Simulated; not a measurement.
Program: an electronic-structure code. Geometries: PBE0-D4/def2-TZVP. ΔE: electronic, gas phase. CCSD(T)/CBS adds triple-zeta CCSD(T) − MP2 to the extrapolated MP2 energy (def2 sets, frozen cores). This one scheme is used for every species. Each species was taken in one conformer, which may not be the lowest.

`C[Si](F)(F)CO` + `CCO` → `CCO[Si](C)(F)F` + CH₃OH  (ligand exchange at the Si–C bond)

`C[Si](F)(F)CO`:

Cartesian coordinates in Å:
```
C 0.637 -0.885 -1.362
Si -0.320 0.445 -0.524
F 0.514 1.808 -0.594
F -1.688 0.708 -1.298
C -0.669 0.162 1.290
O 0.556 0.149 2.022
H 0.923 -0.582 -2.372
H 0.046 -1.801 -1.433
H 1.544 -1.107 -0.796
H -1.133 -0.816 1.446
H -1.376 0.904 1.686
H 0.967 1.014 1.935
```

`CCO`:

```xyz
9

C    -0.689    0.547   -0.243
C     0.331   -0.265    0.524
O     0.912   -1.292   -0.253
H    -1.153    1.298    0.403
H    -1.474   -0.099   -0.643
H    -0.222    1.076   -1.080
H    -0.145   -0.772    1.367
H     1.105    0.395    0.941
H     1.335   -0.888   -1.016
```

`CCO[Si](C)(F)F`:

Cartesian coordinates in Å:
```
C -1.290 -0.334 -1.964
C -1.480 0.293 -0.603
O -0.232 0.606 0.003
Si 0.649 -0.335 0.971
C 2.105 0.581 1.600
F -0.258 -0.871 2.164
F 1.104 -1.654 0.203
H -0.716 0.329 -2.614
H -0.760 -1.285 -1.887
H -2.261 -0.518 -2.430
H -2.029 1.234 -0.687
H -2.059 -0.366 0.052
H 2.710 -0.057 2.247
H 2.728 0.921 0.771
H 1.789 1.455 2.173
```

CH₃OH:

Cartesian coordinates in Å:
```
C -0.219 0.276 0.050
O 0.158 -1.028 -0.328
H -1.287 0.371 -0.148
H 0.305 1.048 -0.528
H -0.053 0.466 1.118
H 1.097 -1.133 -0.164
```

```tsv
species	MP2/def2-TZVPP energy (Eh)
`C[Si](F)(F)CO`	-643.42811
`CCO`	-154.74878
`CCO[Si](C)(F)F`	-682.70768
CH₃OH	-115.52185
```

Question: Work out ΔE.

Answer: ΔE = (-682.70768) + (-115.52185) − (-643.42811) − (-154.74878) = -0.05264 Eh = -138.2 kJ/mol. CCSD(T)/CBS gives -135.9 kJ/mol.

Largest T1 diagnostic among the species: 0.011.

From PBE to PBE0 (25 % exact exchange), in def2-TZVPP and without D4, ΔE moves by −7.7 kJ/mol. In def2-TZVPP, CCSD(T) changes the Hartree–Fock value by +18.1 kJ/mol (the triples alone add +2.3 kJ/mol) and MP2 changes it by +15.8 kJ/mol.

Wall-clock times of runs on species here (6 to 15 atoms): PBE0-D4/def2-TZVPP single point (4 runs), 1.2 to 6.5 s each on 2 to 4 threads, plus one NVIDIA H100 GPU for one of the runs; CCSD(T)/def2-TZVPP single point (4 runs), 6.5 s to 11 min each on 2 to 4 threads, plus one NVIDIA H100 GPU for one of the runs; PBE0-D4/def2-TZVP relaxation (4 runs), 6 to 66 s each on 2 to 4 threads, plus one NVIDIA H100 GPU for one of the runs; PBE0-D4/def2-TZVP vibrational analysis (3 runs), 29 s to 2.4 min each on 2 to 4 threads. They ran on AMD EPYC 7R13 or Arm Neoverse N1 (where recorded). Some hosts and some GPUs were shared, and the program was a development build.
